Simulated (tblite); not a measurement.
A tight-binding relaxation on `O=C1OCC[C@@H]([C@@H]2C[C@@H]2Cl)O1`.

Computed with GFN2-xTB geometry optimisation, gas phase (tblite 0.8.0). Start geometry: from a force field or distance geometry. The input is one job of a driver script: a line of settings, then coordinates in Å.

Command:
```bash
OMP_NUM_THREADS=1 python probes_run.py task.json out
```

Input:
```
{"job": {"kind": "relax", "xc": "GFN2-xTB", "basis": "xTB"}, "charge": 0, "multiplicity": 1}
O     -2.424200     2.707600     0.804500
C     -1.976300     1.611000     0.540800
O     -2.760200     0.505900     0.453500
C     -2.296800    -0.785400     0.080800
C     -0.994900    -0.733500    -0.653000
C     -0.079100     0.120100     0.178500
C      1.265900     0.285000    -0.483100
C      2.333700    -0.776000    -0.338300
C      2.527800     0.560800     0.300400
Cl     2.539000     0.662900     2.041600
O     -0.646300     1.423500     0.323600
H     -3.069200    -1.270100    -0.526900
H     -2.209800    -1.380700     1.018600
H     -1.153200    -0.259400    -1.639500
H     -0.591600    -1.725500    -0.829200
H      0.032800    -0.312400     1.194300
H      1.177100     0.781400    -1.437900
H      2.134700    -1.639200     0.298500
H      2.930300    -1.009200    -1.206900
H      3.255200     1.243900    -0.123300
```

Output:
```
step      E/eV     max force
  0    -988.68317    2.368
  1    -988.74566    2.249
  2    -988.77334    0.659
  3    -988.78696    0.452
  4    -988.80024    0.208
  5    -988.80460    0.167
  6    -988.80996    0.144
  7    -988.81231    0.124
  8    -988.81421    0.127
  9    -988.81585    0.105
... (67 lines left out)
 77    -988.83314    0.017
 78    -988.83321    0.015
 79    -988.83326    0.015
 80    -988.83331    0.018
 81    -988.83338    0.019
 82    -988.83344    0.015
 83    -988.83348    0.013
 84    -988.83351    0.010
 85    -988.83353    0.011
 86    -988.83354    0.008
```

«max force» is the largest atomic force in eV/Å.

Q: From which step on does the largest force stay under 0.1 eV/Å, and how much energy is left to gain from there?

A: From step 10 (0.087 eV/Å), 16.1 meV above the end.

In short: energy lowered by 3.5 kcal/mol over 86 steps; largest atomic force 0.008 eV/Å at the end.

Q: Where do the atoms end?

A: 0.147 Å rms from the input after alignment:
```
atom  x, y, z in Å
O1    -2.3960    2.6931    0.5757
C2    -1.9671    1.5889    0.4397
O3    -2.8072    0.5609    0.2684
C4    -2.3308   -0.7704    0.1189
C5    -0.9847   -0.7853   -0.5877
C6    -0.0505    0.0979    0.2333
C7     1.2703    0.3418   -0.4616
C8     2.3264   -0.7274   -0.4567
C9     2.5353    0.5304    0.3237
Cl10   2.4966    0.4499    2.0747
O11   -0.6475    1.3811    0.4472
H12   -3.1027   -1.2916   -0.4524
H13   -2.2512   -1.2307    1.1120
H14   -1.0894   -0.3727   -1.5934
H15   -0.5935   -1.7981   -0.6558
H16    0.1290   -0.3580    1.2172
H17    1.1659    0.9520   -1.3504
H18    2.1220   -1.6274    0.1026
H19    2.9141   -0.8864   -1.3474
H20    3.2560    1.2627   -0.0110
```

Hardware: one thread, Intel Xeon Platinum 8488C (x86_64) (shared host). Cost: 0.84 s.
Labels such as C1 count atoms from 1, the log's own numbers from 0.
